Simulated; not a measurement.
Two structures, one formula

The two ends of one reaction step of CH$_{6}$F$_{2}$OSi, closed shell (PBE0-D4/def2-TZVP).

A:

```tsv
atom	x (Å)	y (Å)	z (Å)
Si1	0.1212	1.2853	-1.1467
O2	0.2647	1.8618	0.3548
F3	-1.3000	0.6229	-1.3747
F4	0.2169	2.4522	-2.2143
H5	1.1812	0.3050	-1.3769
H6	0.2565	-0.8648	1.4741
C7	-0.0295	-1.8112	1.0152
H8	-0.3368	2.5331	0.6803
H9	-0.8957	-1.6581	0.3717
H10	0.8012	-2.1948	0.4228
H11	-0.2797	-2.5313	1.7938
```

B:

Si1  (0.000, -0.020, -1.087)
O2  (0.494, 1.381, 1.630)
F3  (-0.333, -0.487, -2.575)
F4  (-0.986, 1.212, -0.812)
H5  (1.382, 0.494, -1.106)
H6  (1.241, 1.975, 1.729)
C7  (-0.348, -1.401, 0.073)
H8  (-0.197, 1.907, 1.216)
H9  (-1.393, -1.713, -0.001)
H10  (0.282, -2.262, -0.165)
H11  (-0.141, -1.087, 1.097)
(Å)

Computed with an electronic-structure code (basis: def2-TZVPP); correlated methods freeze the cores. B3LYP uses VWN-RPA correlation.

Which structure is lower at CCSD(T), and by how much? (An estimate is asked for; the value comes from the calculation.)

By the calculation: A, by 102.3 kJ/mol (electronic energy, against the other). By their contacts, A is a complex of SiH₂OF₂ ([OH][SiH]([F])[F]) + CH₄ and B is a complex of CH₄F₂Si ([CH3][SiH]([F])[F]) + H₂O.

All methods give the same order:

```csv
method,E(B) − E(A) (kJ/mol)
SPW92,86.2
PBE-D4,90.5
BLYP-D4,99.7
r2SCAN-D4,100.9
B97M-V,102.5
PBE0-D4,94.1
B3LYP-D4,102.2
r2SCAN0-D4,101.8
BHLYP-D4,106.9
CAM-B3LYP-D4,104.0
wB97X-V,98.9
wB97M-V,97.8
B2PLYP,105.8
PBE-QIDH,100.2
RPA on PBE,101.7
HF,121.1
MP2,103.7
CCSD,104.4
CCSD(T),102.3
```

T1 diagnostic: at most 0.011.

Labels in which every atom is bracketed show which atoms are joined, not bond orders.

For scale, one of the runs: CCSD(T)/def2-TZVPP, 250 basis functions, launched by `dft run in.yaml --threads 8 --pin off --events-out ev --progress --plain --max-ram 19148MiB`. The run took 22 s on 8 CPU threads of an Intel Xeon 6975P-C (shared host), with 6 GiB of host memory at its peak.
